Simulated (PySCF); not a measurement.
## Dipole polarisabilities along the halogens, charge +2

Calculated with PySCF 2.14 for the ground configurations, without spin-orbit coupling: coupled response for Hartree-Fock and DFT. Mean α in bohr³, C₆ of like pairs in atomic units.

```csv
species,α UHF,α PBE,α PBE0,C₆ UHF,C₆ PBE,C₆ PBE0
"F²⁺ [He] 2s2 2p3 (aug-cc-pCVTZ-DK with one added diffuse shell each of s, p, d, f type, spin-free X2C)",1.267,1.249,1.242,1.557,1.596,1.572
"Cl²⁺ [Ne] 3s2 3p3 (aug-cc-pCVTZ-DK with one added diffuse shell each of s, p, d, f type, spin-free X2C)",5.935,5.849,5.835,21.14,20.86,20.77
"I²⁺ [Kr] 4d10 5s2 5p3 (aug-cc-pwCVTZ-DK3 with one added diffuse shell each of s, p, d, f type, spin-free X2C)",14.01,13.78,13.73,98.61,96.56,96.18
"At²⁺ [Xe] 4f14 5d10 6s2 6p3 (aug-cc-pwCVTZ-DK3 with one added diffuse shell each of s, d, f type, spin-free X2C)",15.83,n/a,n/a,131.7,n/a,n/a
```
